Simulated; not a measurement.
Consider the formal exchange of groups at the Si–C bond: `C[SiH2]CF` + `C=CCOC(F)(F)F` → `C[SiH2]OC(F)(F)F` + `C=CCCF`.

Gas-phase electronic energies from the program, PBE0-D4/def2-TZVP geometries. CCSD(T)/CBS is the MP2 limit (def2-TZVPP, def2-QZVPP) plus CCSD(T) − MP2 in def2-TZVPP, frozen cores. DFT in def2-TZVPP. B3LYP here is the variant with VWN-RPA as its local correlation; programs differ in this. One conformer a species, not always the lowest.

`C[SiH2]CF`:

```xyz
11

C    -0.201    1.354   -0.792
Si    0.169   -0.462   -0.581
C     0.117   -0.944    1.252
F    -1.124   -0.618    1.798
H    -0.220    1.631   -1.848
H     0.552    1.968   -0.292
H    -1.176    1.592   -0.360
H    -0.819   -1.292   -1.322
H     1.536   -0.800   -1.073
H     0.886   -0.414    1.825
H     0.280   -2.017    1.394
```

`C=CCOC(F)(F)F`:

```xyz
13

C    -2.083   -0.136    0.120
C    -0.926   -0.489    0.657
C     0.201    0.464    0.862
O     1.466   -0.033    0.393
C     1.658   -0.083   -0.929
F     1.365    1.075   -1.539
F     2.936   -0.355   -1.148
F     0.928   -1.028   -1.533
H    -2.253    0.872   -0.245
H    -2.903   -0.838    0.027
H    -0.763   -1.504    1.007
H    -0.009    1.432    0.401
H     0.381    0.622    1.927
```

`C[SiH2]OC(F)(F)F`:

```xyz
12

C     1.181    1.217    0.703
Si    0.909   -0.500    0.063
O    -0.374   -0.525   -1.030
C    -1.664   -0.599   -0.744
F    -2.390   -0.198   -1.781
F    -1.999    0.172    0.310
F    -2.044   -1.846   -0.440
H     1.356    1.916   -0.118
H     2.056    1.236    1.358
H     0.317    1.562    1.274
H     0.605   -1.456    1.155
H     2.049   -0.979   -0.749
```

`C=CCCF`:

Cartesian coordinates in Å:
```
C -1.696 0.920 -0.547
C -0.842 -0.089 -0.461
C 0.129 -0.287 0.656
C 1.566 -0.351 0.186
F 1.750 -1.451 -0.636
H -2.377 1.018 -1.384
H -1.748 1.687 0.221
H -0.818 -0.838 -1.249
H -0.093 -1.221 1.187
H 0.042 0.527 1.382
H 2.251 -0.454 1.033
H 1.835 0.540 -0.390
```

| level | ΔE (kJ/mol) |
| --- | --- |
| B3LYP-D4 | -164.3 |
| ωB97X-V | -164.4 |
| ωB97M-V | -166.3 |
| PBE | -154.4 |
| r2SCAN | -165.9 |
| HF/def2-TZVPP | -180.9 |
| MP2/def2-QZVPP | -178.4 |
| SCS-MP2/def2-QZVPP | -176.1 |

What does CCSD(T)/CBS give? (Estimate.)

The calculation gave: -170.3 kJ/mol. The listed levels differ from it by 6.0, 5.9, 4.0, 15.9, 4.4, -10.6, -8.1, -5.8 kJ/mol.

Largest T1 diagnostic among the species: 0.012.

From PBE to PBE0 (25 % exact exchange), in def2-TZVPP and without D4, ΔE moves by −8.3 kJ/mol. In def2-TZVPP, CCSD(T) changes the Hartree–Fock value by +11.9 kJ/mol (the triples alone add +2.6 kJ/mol) and MP2 changes it by +3.6 kJ/mol.

CCSD(T)/CBS has its own doubt, a few kJ/mol and more with outer-core shells, so smaller differences from it don't rank the levels.

Wall times of runs on species here (11 to 13 atoms): PBE0-D4/def2-TZVPP single point (4 runs), 1.9 to 9.5 s each on 2 to 4 threads, plus one NVIDIA H100 GPU for 2 of the runs; wB97X-V/def2-TZVPP single point (4 runs), 3.8 to 12 s each on 2 to 4 threads, plus one NVIDIA H100 GPU for 2 of the runs; wB97M-V/def2-TZVPP single point (4 runs), 4.8 to 18 s each on 2 to 4 threads, plus one NVIDIA H100 GPU for 2 of the runs; MP2/def2-QZVPP single point (4 runs), 5.5 to 37 s each on 2 to 4 threads, plus one NVIDIA H100 GPU for 2 of the runs; PBE0-D4/def2-TZVP relaxation (4 runs), 21 to 59 s each on 2 to 4 threads, plus one NVIDIA H100 GPU for 2 of the runs; PBE0-D4/def2-TZVP vibrational analysis (2 runs), 1.9 to 3.1 min each on 2 to 4 threads. They ran on various AMD EPYC and Arm Neoverse processors (where recorded). Some hosts and some GPUs were shared, and the program was a development build.
